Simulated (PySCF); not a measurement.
Intended: BF, triplet, geometry from GFN2-xTB (the spin is typed, not shown lowest), CCSD/3-21G in PySCF.

Input for PySCF:
```python
from pyscf import gto, scf, cc

mol = gto.M(
    atom='''
B    -0.000000   -0.000000   -0.862122
F     0.000000    0.000000    0.478957
''',
    basis='3-21g',
    charge=0,
    spin=3,
    verbose=4,
)

mf = scf.UHF(mol)
mf.kernel()

mycc = cc.CCSD(mf)
mycc.kernel()
print('E(CCSD) = %.10f' % mycc.e_tot)
mf.analyze()
```

What the program printed (banner, timings and long lists left out):

```
Traceback (most recent call last):
  File "input.py", line 3, in <module>
  File "site-packages/pyscf/gto/mole.py", line 119, in M
  File "site-packages/pyscf/gto/mole.py", line 2604, in build
  File "site-packages/pyscf/gto/mole.py", line 2392, in nelec
RuntimeError: Electron number 14 and spin 3 are not consistent
Note mol.spin = 2S = Nalpha - Nbeta, not 2S+1
```

Task: Why isn't this the intended calculation, and what should change?

Result: spin was given the multiplicity 2S+1, but PySCF reads 2S. The program stops before any SCF cycle: `RuntimeError: Electron number 14 and spin 3 are not consistent`. Mend: spin=2.
```diff
     charge=0,
-    spin=3,
+    spin=2,
 )
```
The mended run converges to -123.48600 Eh.
